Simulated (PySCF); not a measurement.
These are PBE-D3(BJ)/def2-TZVP // PBE-D3(BJ)/def2-SVP (PySCF) values and carry that method's errors. Gas-phase values, no solvent. One relaxed conformer stands for a flexible species; it need not be the lowest. Delta-SCF ions had no search for a lower state. Excitations are Tamm–Dancoff values on a coarser integration grid. The basis has no diffuse functions, so Rydberg states are missing or too high.

Reference species (SMILES): `[F][GeH2][F]` (neutral, multiplicity 1).

```
Quantity                                  Result
--------------------------------------  --------
HOMO                                    -8.46 eV
T1 excitation (TDA)                      6.95 eV
vertical ionisation energy (Delta-SCF)  12.02 eV
```

Changed species: `[F][GeH2][GeH2][GeH2][GeH2][GeH2][GeH2][GeH2][GeH2][F]` (n = 8; the reference has n = 1).

**Question.** Predict the effect on the HOMO, T1 excitation (TDA) and vertical ionisation energy (Delta-SCF).

**Answer.** the HOMO rises by 2.12 eV, to -6.34 eV; the T1 excitation (TDA) decreases by 3.16 eV, to 3.79 eV; the vertical ionisation energy (Delta-SCF) falls by 4.01 eV, to 8.01 eV.
